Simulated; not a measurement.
Start from `C[SiH2]C[S][AlH2]` and change one atom or group to get `C[SiH2]CF`.

PBE0-D4/def2-TZVP geometries, multiplicity 1. Each molecule was computed in one conformer, which needn't be the lowest.

```
                                        property  `C[SiH2]C[S][AlH2]`
         HOMO–LUMO gap (ωB97M-V/def2-TZVPP) / eV                 9.47
size of the dipole moment (B3LYP/def2-TZVPP) / D                 1.20
             HOMO energy (B3LYP/def2-TZVPP) / eV                -6.60
              HOMO energy (PBE0/def2-TZVPP) / eV                -6.85
               LUMO energy (PBE/def2-TZVPP) / eV                -1.91
              LUMO energy (PBE0/def2-TZVPP) / eV                -1.14
```

Give the same properties after the change, and the shifts. (An estimate is asked.)

The calculation gave: 
| property | `C[SiH2]CF` | shift |
| --- | --- | --- |
| HOMO–LUMO gap (ωB97M-V/def2-TZVPP) / eV | 12.99 | 3.52 |
| size of the dipole moment (B3LYP/def2-TZVPP) / D | 1.45 | 0.25 |
| HOMO energy (B3LYP/def2-TZVPP) / eV | -8.24 | -1.64 |
| HOMO energy (PBE0/def2-TZVPP) / eV | -8.45 | -1.60 |
| LUMO energy (PBE/def2-TZVPP) / eV | -0.11 | 1.80 |
| LUMO energy (PBE0/def2-TZVPP) / eV | 0.74 | 1.88 |

With PBE0 the HOMO falls by 1.60 eV and the LUMO rises by 1.88 eV, so the gap widens by about 3.48 eV. PBE moves the HOMO by -1.28 eV and ωB97M-V by -1.72 eV. Dipoles are sizes alone; their direction can turn.

B3LYP here is the variant with VWN-RPA as its local correlation; programs differ in this.

Positive LUMOs are unbound, so they and the gaps depend on the basis.

Wall times of runs on species here (11 to 14 atoms): PBE0-D4/def2-TZVPP single point (2 runs), 3.8 to 6 s each on 2 to 4 threads; B97M-V/def2-TZVPP single point, 13 s on 2 threads; wB97M-V/def2-TZVPP single point (2 runs), 18 to 21 s each on 2 to 4 threads; PBE0-D4/def2-TZVP relaxation (2 runs), 26 to 95 s each on 2 to 4 threads; PBE0-D4/def2-TZVP vibrational analysis, 3.1 min on 2 threads. The processor was Arm Neoverse V1. The hosts were shared with other jobs. The program was a development build.
